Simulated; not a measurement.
Consider the redistribution: `O[SiH2][SiH2][ZnH]` + `C#CBN=C` → `C#C[BH][ZnH]` + `C=N[SiH2][SiH2]O`.

Calculated with an electronic-structure code (gas phase, PBE0-D4/def2-TZVP geometries, no zero-point term in ΔE). CCSD(T)/CBS adds triple-zeta CCSD(T) − MP2 to the extrapolated MP2 energy (def2 sets, frozen cores). Functionals use def2-TZVPP. HSE06 is defined as in plane-wave codes. Scalar relativity is left out up to krypton. Each species was taken in one conformer, which may not be the lowest.

| level | ΔE (kcal/mol) | difference from CCSD(T)/CBS |
| --- | --- | --- |
| revPBE-D4 | 30.5 | 2.2 |
| BLYP-D4 | 29.5 | 1.2 |
| HSE06-D4 | 31.4 | 3.1 |
| BHLYP-D4 | 28.0 | -0.3 |
| B2PLYP | 28.9 | 0.6 |
| PBE-QIDH | 29.5 | 1.2 |
| PBE | 32.8 | 4.5 |
| r2SCANh | 30.5 | 2.2 |
| CCSD/def2-TZVPP | 27.7 | -0.6 |
| CCSD/CBS(def2) | 28.1 | -0.2 |
| CCSD(T)/CBS | 28.3 | 0 |

Largest T1 diagnostic among the species: 0.016.

At CCSD(T), def2-SVP lies +4.8 kcal/mol from the extrapolated value and def2-TZVPP −0.4 kcal/mol. From PBE to PBE0 (25 % exact exchange), in def2-TZVPP and without D4, ΔE moves by −1.1 kcal/mol. Leaving LDA and LC-ωPBE aside and taking each functional with its dispersion term where it has one, the values, not all of them listed here, spread over 4.4 kcal/mol, from ωB97X-V to PBE-D4. LDA lies +2.2 kcal/mol from PBE without D4.

CCSD(T)/CBS has its own doubt, a few kJ/mol, so smaller differences from it don't rank the levels.

Wall-clock times of runs on species here (7 to 12 atoms): revPBE-D4/def2-TZVPP single point (4 runs), 2.2 to 3.3 s each; LC-wPBE/def2-TZVPP single point (4 runs), 2.8 to 4.7 s each; wB97X-V/def2-TZVPP single point (4 runs), 8 to 12 s each; PBE0-D4/def2-TZVP vibrational analysis (4 runs), 1.8 to 3.9 min each. They ran on 2 to 4 threads of various Arm Neoverse and Intel Xeon processors. The hosts were shared, so the times are rough. The program was a development build.
